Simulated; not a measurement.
Species: Os IV. Configuration: [Xe] 4f14 5d5 (the NIST ground configuration). Method: scalar-relativistic Kohn-Sham, r2SCAN, spin-polarised, spherical densities, finite nucleus; open shells are filled with parallel spins first (spin-orbit coupling, left out, can overturn this in heavy ions); meta-GGA in the generalised Kohn-Sham scheme; Fermi nuclear charge, rms radius 5.4126 fm; computed with a radial shooting solver on a logarithmic mesh with Libxc functionals.

Normalised radial functions P(r) = r R(r), r in bohr:

r         5p down
0.001164   0.0026
0.001344   0.0033
0.001552   0.0042
0.001792   0.0053
0.00207    0.0067
0.002391   0.0085
0.002761   0.0108
0.003163   0.0135
0.003653   0.0170
0.004219   0.0215
0.004873   0.0271
0.005627   0.0341
0.006499   0.0427
0.007505   0.0532
0.008599   0.0652
0.00993    0.0804
0.01147    0.0983
0.01324    0.1191
0.0153     0.1427
0.01767    0.1686
0.0204     0.1961
0.02337    0.2219
0.02699    0.2471
0.03117    0.2668
0.036      0.2768
0.04158    0.2723
0.04802    0.2481
0.05546    0.1998
0.06354    0.1299
0.07338    0.0313
0.08474   -0.0858
0.09787   -0.2080
0.113     -0.3150
0.1305    -0.3817
0.1507    -0.3837
0.1727    -0.3109
0.1995    -0.1540
0.2304     0.0639
0.266      0.2991
0.3072     0.4915
0.3548     0.5808
0.4098     0.5260
0.4695     0.3365
0.5422     0.0219
0.6262    -0.3474
0.7231    -0.6961
0.8351    -0.9565
0.9645    -1.0853
1.114     -1.0740
1.276     -0.9570
1.474     -0.7642
1.702     -0.5501
1.966     -0.3561
2.27      -0.2059
2.622     -0.1051
3.028     -0.0466
3.469     -0.0187
4.006     -0.0060
4.627     -0.0016
5.343     -0.0003

5p down: eigenvalue -80.156 eV, 3 radial nodes at r = 0.0764, 0.221, 0.547 bohr, <r> = 1.15 bohr, 90 % of the charge inside 1.67 bohr.

Cost: the calculation behind this took 0.22 s of wall time on one thread (processor not recorded).
